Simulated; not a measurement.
Harmonic frequencies (cm⁻¹) at PBE0-D4/def2-TZVP from the program: 69, 82, 92, 168, 188, 209, 221, 243, 272, 420, 501, 557, 586, 610, 638, 689, 786, 1132, 1140, 1165, 1172, 1195, 1418, 1426, 1469, 1481, 1492, 1531, 3000, 3039, 3072, 3098, 3135, 3156, 3564, 3674.

Each molecule was computed in one conformer, which needn't be the lowest.

(1) Which molecule is it?
A. `C[N]=[V]([F])([Cl])[O]C`
B. `C[O][V]([CH3])([NH2])=[O]`
C. `C[O][V]([CH3])(=[NH])[OH]`
D. `C[O][V]([CH3])(=[NH])[OH]`

Results:

(1) B.

Wall times of runs on species here: PBE0-D4/def2-TZVP vibrational analysis (3 runs), 2.3 to 5.4 min each. They ran on one NVIDIA H100 GPU, with 2 to 3 threads (processor not recorded). Some shared GPUs; development build.
